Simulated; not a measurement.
Reactions of `[SiH3][Te]CCl`.

Computed with an electronic-structure code on PBE0-D4/def2-TZVP structures; ΔE is electronic, products minus reactants. CBS: MP2 limit from def2 TZ/QZ plus the TZ coupled-cluster correction, frozen cores. This one scheme is used for every species. DFT in def2-TZVPP. def2 core potentials past Kr. For Sn, Te outer-core shells are correlated without core-valence functions, which leaves a few kJ/mol of doubt a bond. One conformer a species, not always the lowest.

```
                                                                   reaction  B2PLYP (kJ/mol)  PBE-D4 (kJ/mol)  MP2/CBS(def2) (kJ/mol)  ωB97M-V (kJ/mol)
 `[SiH3][Te]CCl` + `[SiH3]N[SiH2]Cl` → `ClC[TeH]` + `[SiH3][SiH2]N[SiH2]Cl`               63               50                      75                60
         `[SiH3][Te]CCl` + `BN(C)[SiH3]` → `BN(C)[SiH2][SiH3]` + `ClC[TeH]`               60               48                      72                57
                     `[SiH3][Te]CCl` + `BNCC` → `BN([SiH3])CC` + `ClC[TeH]`               26               38                      29                22
`[SiH3][Te]CCl` + `C[SiH2][SiH](O)F` → `C[SiH2][Te][SiH3]` + `O[SiH](F)CCl`             -126             -117                    -139              -136
                       `[SiH3][Te]CCl` + ethylene → `C=C[Te][SiH3]` + `CCl`              -16              -16                     -15               -14
           `[SiH3][Te]CCl` + `[CH3][AlH2]` → `[CH3][AlH][Te][SiH3]` + `CCl`             -182             -181                    -187              -183
          `[SiH3][Te]CCl` + `[NH2][AlH2]` → `[NH2][AlH][SiH3]` + `ClC[TeH]`               50               42                      67                53
                 `[SiH3][Te]CCl` + `[SiH3]P` → `P[SiH2]CCl` + `[SiH3][TeH]`              -39              -39                     -35               -46
                          `[SiH3][Te]CCl` + `C=N` → `N=C[Te][SiH3]` + `CCl`              -32              -41                     -26               -26
     `[SiH3][Te]CCl` + `[CH3][SnH3]` → `[CH3][SnH2][CH2]Cl` + `[SiH3][TeH]`              -25              -21                     -25               -27
```

Problem. Give the CCSD(T)/CBS values in the same order. (Best estimate.)

Solution. Computed: 62, 59, 25, -130, -14, -183, 52, -38, -25, -27 kJ/mol.

Largest T1 diagnostic: 0.014, for `N=C[Te][SiH3]`.

Wall-clock times of runs on species here (5 to 15 atoms): PBE-D4/def2-TZVPP single point (25 runs), 0.65 to 6 s each; PBE0-D4/def2-TZVPP single point (25 runs), 0.5 to 8 s each; B97M-V/def2-TZVPP single point (22 runs), 1.6 to 22 s each; PBE0-D4/def2-TZVP relaxation (25 runs), 2.9 to 84 s each; CCSD(T)/def2-TZVPP single point (25 runs), 2.5 s to 24 min each; PBE0-D4/def2-TZVP vibrational analysis (22 runs), 11 s to 7.2 min each. They ran on 2 to 4 threads of various AMD EPYC and Arm Neoverse processors (where recorded). Some hosts were shared with other jobs. The program was a development build.
